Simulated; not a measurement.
Someone proposes this structure and relaxes it. Ge3Se, start arrangement: linear chain, atoms in the order Se-Ge-Ge-Ge.

```xyz
4

Se     0.0000     0.0000    -3.6448
Ge     0.0000     0.0000    -1.2149
Ge     0.0000     0.0000     1.2149
Ge     0.0000     0.0000     3.6448
```
Charge 0, spin multiplicity 1.

Describe the outcome of relaxing it with PBE0-D3(BJ)/def2-TZVP, restricted.

After 6 energy evaluations the energy has fallen by 109.8 kJ/mol and the network of the start is kept, and the end is a linear chain Se–Ge–Ge–Ge. The end point (C∞v): saddle of order 2, 48i, 48i cm⁻¹. The lowest imaginary mode moves mainly Ge3, Ge4. The symmetry of the start probably held the run here.
Displaced along the imaginary mode, the structure relaxes by a further 201.7 kJ/mol and now the atoms rearrange to a network that is planar, 5 bonds (1 Ge with 2 neighbours, 2 Ge with 3 neighbours, 1 Se with 2 neighbours), SMILES [Ge]1=[Ge]2[Se][Ge]=12. Newly counted as bonds: Se1–Ge4 (6.58 → 2.38 Å), Ge2–Ge4 (4.45 → 2.55 Å). The end point (C2v): not tested (no Hessian).

Final geometry:
Bonds (Å): Se1–Ge2 2.375, Se1–Ge4 2.375, Ge2–Ge3 2.414, Ge2–Ge4 2.551, Ge3–Ge4 2.414; angles (°): Ge2–Se1–Ge4 64.9, Se1–Ge2–Ge3 115.6, Se1–Ge2–Ge4 57.5, Ge3–Ge2–Ge4 58.1, Ge2–Ge3–Ge4 63.8, Se1–Ge4–Ge2 57.5, Se1–Ge4–Ge3 115.6, Ge2–Ge4–Ge3 58.1.

The multiplicity was held at 1; other spin states were not compared, and one may lie lower. Bonds are judged by distance (1.2 times the sum of covalent radii, 1.32 for bridging hydrogen, 1.5 where pieces are held stiffly; atoms across a flat four-ring of two O, N, S or halogen bridges, and doubly bridged s-block atoms, are not joined).
